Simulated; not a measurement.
Results of a calculation; reference values are marked as such.
Species: Tb4+. Configuration: [Xe] 4f7.

Code: a radial shooting solver on a logarithmic mesh with Libxc functionals. Model: scalar-relativistic Kohn-Sham, LDA (Slater exchange, Perdew-Wang correlation), spin-polarised, spherical densities, point nucleus; open shells are filled with parallel spins first (spin-orbit coupling, left out, can overturn this in heavy ions).

Energy parts (eV):
total: -318328.02
kinetic: 342579.19
electron-nucleus: -774991.60
Hartree: 120795.65
exchange-correlation: -6711.26

Orbitals (lengths in bohr, moments of r in powers of bohr; <r^-3> diverges for s and p1/2):
orbital  occ.  eigenvalue (eV)  <r^-3>      <r^2>      <r^4>
1s up       1        -51866.05       -  0.0006323  1.065e-06
1s down     1        -51866.05       -  0.0006323  1.065e-06
2s up       1        -8643.557       -   0.009901  0.0001685
2s down     1        -8643.432       -   0.009900  0.0001685
2p up       3        -7689.461   12090   0.007993  0.0001263
2p down     3        -7689.371   12090   0.007993  0.0001263
3s up       1        -1961.010       -    0.06567   0.006504
3s down     1        -1957.942       -    0.06556   0.006480
3p up       3        -1666.804    2550    0.06588   0.006825
3p down     3        -1663.761    2556    0.06574   0.006794
3d up       5        -1282.305   342.8    0.05523   0.005423
3d down     5        -1279.928   343.7    0.05506   0.005387
4s up       1        -433.6456       -     0.3296     0.1577
4s down     1        -427.1262       -     0.3298     0.1582
4p up       3        -336.3844   578.1     0.3716     0.2061
4p down     3        -329.9636   576.5     0.3723     0.2072
4d up       5        -202.7892   65.46     0.4428     0.3168
4d down     5        -196.5330   65.08     0.4455     0.3223
4f up       7         -56.8211   9.639     0.7480      1.285
4f down     0         -51.1629   9.308     0.8085      1.571
5s up       1         -94.6473       -      1.782      4.595
5s down     1         -91.6647       -      1.833      4.877
5p up       3         -69.4369   91.48      2.324      7.991
5p down     3         -67.1803   86.40      2.408      8.602

The highest occupied level is 4f up at -56.821 eV. Spin moment in Bohr magnetons: 7. Summed over all electrons, <r^2> = 31.53 bohr^2, which gives a Langevin (diamagnetic) susceptibility term of -25 x 10^-6 cm^3/mol. The density falls to 0.001 e/bohr^3 at r = 3.06 bohr.

Timing: the run behind this took 0.28 s on one thread (processor not recorded).
